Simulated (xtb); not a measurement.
F6Re (SMILES [F][Re]([F])([F])([F])([F])[F]), doublet, geometry from GFN2-xTB (such geometries of metal compounds can be far from the true shape) (the multiplicity is a formal guess). Base run: xtb with GFN1-xTB.

Input for xtb:
```
$ xtb mol.xyz --gfn 1 --chrg 0 --uhf 1 --json

# file mol.xyz
7

Re     0.00000000    -0.00000000     0.00000000
F      1.10905314    -0.46150799    -1.35505160
F     -1.10905314     0.46150799     1.35505160
F     -1.11122240     0.75995228    -1.16831620
F     -0.88020309    -1.57166272    -0.18512734
F      0.88020309     1.57166272     0.18512734
F      1.11122240    -0.75995228     1.16831620
```

Variants of this job, named by their change:

```tsv
change	ΔE vs base (eV)	SCF cycles
base	0.00	10
charge = 0; multiplicity = 6	6.45	16
charge = 1; multiplicity = 1	17.96	11
charge = 0; multiplicity = 4	2.90	13
charge = 2; multiplicity = 2	45.79	21
charge = -1; multiplicity = 1	-10.39	10
charge = 1; multiplicity = 3	20.43	18
```

All states are at the same geometry, so the differences are vertical. In GFN-xTB differences between charges lack an empirical shift and aren't ionisation energies, and spin states lack spin polarisation.
